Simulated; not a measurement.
The numbers below are computed, except where a source is named.
Isoelectronic series with 37 electrons, all held in the configuration [Kr] 5s1, which need not be the ground one along the series. Code: a radial shooting solver on a logarithmic mesh with Libxc functionals. Model: scalar-relativistic Kohn-Sham, r2SCAN, spin-polarised, spherical densities, finite nucleus; open shells are filled with parallel spins first (spin-orbit coupling, left out, can overturn this in heavy ions); meta-GGA in the generalised Kohn-Sham scheme; Fermi nuclear charge, rms radius of each element as measured or else 0.836 A^(1/3) + 0.57 fm. Total energies (hartree) and orbital eigenvalues (eV):

ion,E (hartree),5s up,4p down,4p up,4s down
Rb,-2981.68263,-2.4952,-16.4920,-16.5407,-32.9912
Rh8+,-4766.52170,-95.2490,-184.0683,-184.3940,-219.9515
I16+,-7017.28658,-270.1480,-474.1488,-474.6605,-533.7493
Pm24+,-9754.2868,-523.1314,-881.1770,-881.8564,-971.7596
Tm32+,-13005.3249,-856.0039,-1406.088,-1406.930,-1539.025
Ir40+,-16807.0466,-1272.605,-2051.496,-2052.500,-2243.979
At48+,-21207.7458,-1778.601,-2821.043,-2822.212,-3098.605
Np56+,-26271.6958,-2381.888,-3719.258,-3720.599,-4119.521
Md64+,-32087.6671,-3093.529,-4751.551,-4753.080,-5330.161
Mt72+,-38780.7875,-3929.212,-5924.265,-5926.016,-6764.129
Ts80+,-46534.3334,-4911.657,-7244.762,-7246.806,-8470.837

Time and hardware: 11 timed runs behind this took 0.27 to 0.35 s of wall time each (median 0.29 s), on one thread (processor not recorded).
